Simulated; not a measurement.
Reaction R1 + R2 → P1 + P2, each structure at its B3LYP-D3(BJ)/def2-SVP stationary point, reached from a drawn start (curvature not checked).
R1: C8H20O4Si (SMILES CCO[Si](OCC)(OCC)OCC), charge 0, multiplicity 1.
R2: O atom, charge 0, multiplicity 3.
P1, C6H16O4Si (SMILES CCO[Si](O)(OCC)OCC) (charge 0, multiplicity 1):
```xyz
27

O     -0.0109    -1.8491    -1.6470
Si    -0.0996    -0.5194    -0.6706
O      0.0215     0.7988    -1.6512
C     -0.2183     2.1377    -1.2382
C     -0.2596     3.0385    -2.4573
O      1.0968    -0.6645     0.4522
C      2.4433    -1.0257     0.1812
C      3.0787    -1.5854     1.4397
O     -1.5050    -0.3620     0.1706
C     -1.8728    -1.1158     1.3169
C     -3.0078    -0.4133     2.0371
H     -0.3827    -1.7443    -2.5303
H     -1.1701     2.1918    -0.6805
H      0.5829     2.4624    -0.5478
H      0.6914     2.9854    -3.0097
H     -1.0680     2.7283    -3.1377
H     -0.4344     4.0852    -2.1614
H      2.4782    -1.7708    -0.6335
H      2.9989    -0.1343    -0.1655
H      3.0391    -0.8450     2.2538
H      4.1326    -1.8502     1.2586
H      2.5433    -2.4885     1.7718
H     -1.0012    -1.2324     1.9851
H     -2.1856    -2.1303     1.0059
H     -3.3232    -0.9903     2.9210
H     -2.6923     0.5885     2.3680
H     -3.8749    -0.2954     1.3687
```
P2: C2H4O (SMILES CC=O), charge 0, multiplicity 1.

P less R. No zero-point or thermal terms; singlets are restricted closed shells; open shells are unrestricted; no spin–orbit coupling. One arrangement of each flexible species, with no search for the lowest.

Frozen-core correlation throughout.

Programs: an electronic-structure code (Gaussian basis) for Hartree–Fock, density functionals and correlated methods. All values are computed, each at the level named.

What reaction energy does CCSD(T)/cc-pV(D+d)Z give?

-84.5 kcal/mol

What is the computed reaction energy (HF/cc-pV(D+d)Z)?

-45.9 kcal/mol

Predict the reaction energy from HF/cc-pV(T+d)Z.

-50.4 kcal/mol

The program is a quantum-chemistry and plane-wave code.
